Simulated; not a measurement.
Input (RI-MP2/def2-QZVPPD): A basis named .json is the Basis Set Exchange file of that set.

Input:
```yaml
crystal:
  periodic: [false, false, false]
  atoms:
    - {symbol: Ag, position_ang: [0.00000000, 0.00000000, 0.00000000]}
basis:
  gaussian:
    orbitals: def2-QZVPPD.json
    fitting: {mean_field: def2-universal-jkfit, correlation: def2-QZVPPD-RIFIT.json}
total_charge: 1
magnetization: {spin_polarized: false}
correlation: {method: mp2, electrons: outside_noble_gas}
scf: {lower_state_search: full}
```

End of the output:

```
integrals: 0.02 GiB planned
255 factors; integrals over basis functions are off by at most 5.9e0 eV
252 factors; integrals over basis functions are off by at most 2.5e0 eV
mean field: 0.11 GiB planned
mean field evaluation 1: about -3963.3956 eV, gradient 7.6e1 eV
mean field evaluation 2: about -3966.6496 eV, gradient 5.6e1 eV
mean field evaluation 4: about -3969.7160 eV, gradient 1.3e-1 eV
mean field evaluation 8: about -3951.8937 eV, gradient 4.5e1 eV
mean field evaluation 16: about -3951.8937 eV, gradient 4.5e1 eV
mean field -3969.71601882 eV, -145.8843729214 hartree, gradient 9.0e-7 eV, S^2 0.000000; 2 other end points of the search recorded, 0 dependent functions left out
4 core orbitals not correlated
reference -3969.71601882 eV, -145.8843729214 hartree; 5, 5 occupied and 79, 79 virtual orbitals, 252 factors
second order -10.34812750 eV of doubles, -0.00000000 eV of singles
Total energy: -3980.06414632 eV, -146.2646595928 hartree
```
